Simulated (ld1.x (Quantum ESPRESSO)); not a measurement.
## cerium: excitation energies, all-electron against RRKJ

ld1.x (Quantum ESPRESSO) 7.5 input, shortened:

```
&input
   title='Ce', zed=58., rel=1, dft='PZ', iswitch=3,
   config='[Xe] 4f1 5d1 6s2 6p0'
 /
 &inputp
   pseudotype=2, tm=.false., rho0=0.02, lloc=1,
   nlcc=.true.
 /
3
5S  1  0   2.00   0.00  2.35  2.35  0.0
5D  3  2   1.00   0.00  3.40  3.40  0.0
5P  2  1   6.00   0.00  1.90  1.90  0.0
 &test
   configts(1)='5s2 5p6 5d1 6s2 6p0'
 /
```

Occupied shells without a wave of their own: 6s. They enter only through the test configuration that unscreens the potential, and ld1.x also counts them in the model core charge.

Energies are relative to the spin-unpolarised reference configuration 5s2 5p6 5d1 6s2 6p0; without spin polarisation the order of configurations can differ from experiment. Not all tests gave a result: 1 of 7 tests not solved or not reliable. Left out of the table: 5s2 5p6 5d1 6s0 6p2 (solver errors, printed error -14.0 eV).

ld1.x takes every shell without a wave as core, so the model core holds the 6s electrons as well and exchange and correlation see them twice. This cancels in the reference configuration, but the file is broken for other ones, and its errors say nothing about a proper core correction.

```json
{"valence configuration": "5s2 5p6 5d1 6s1 6p0", "charge": "+1", "ΔE all-electron (eV)": "6.270", "error AE − PS (meV)": "-519"}
{"valence configuration": "5s2 5p6 5d1 6s0 6p0", "charge": "+2", "ΔE all-electron (eV)": "17.617", "error AE − PS (meV)": "-1626"}
{"valence configuration": "5s2 5p6 5d0 6s0 6p0", "charge": "+3", "ΔE all-electron (eV)": "36.955", "error AE − PS (meV)": "-2466"}
{"valence configuration": "5s2 5p6 5d0 6s2 6p0", "charge": "+1", "ΔE all-electron (eV)": "6.554", "error AE − PS (meV)": "-46"}
{"valence configuration": "5s2 5p6 5d2 6s0 6p0", "charge": "+1", "ΔE all-electron (eV)": "6.510", "error AE − PS (meV)": "-932"}
{"valence configuration": "5s2 5p6 5d1 6s1.5 6p0", "charge": "+0.5", "ΔE all-electron (eV)": "2.526", "error AE − PS (meV)": "-202"}
```

Levels in the configuration 5s2 5p6 5d1 6s1 6p0:

| level | all-electron (eV) | pseudo (eV) |
| --- | --- | --- |
| 5s | -46.702 | -47.112 |
| 5p | -29.253 | -29.624 |
| 5d | -8.754 | -9.083 |
| 6s | -8.753 | -9.514 |

These tests converged, but a pseudo level misses the all-electron one widely, so the file describes the atom poorly there or has found another state: 5s2 5p6 5d1 6s0 6p0: empty 6p by 7.1 eV; 5s2 5p6 5d0 6s0 6p0: empty 6p by 11.2 eV.

The potential misses its own reference levels by up to 0.3 eV.

Time and hardware: the calculation behind this took 2.4 s on one thread (processor not recorded).
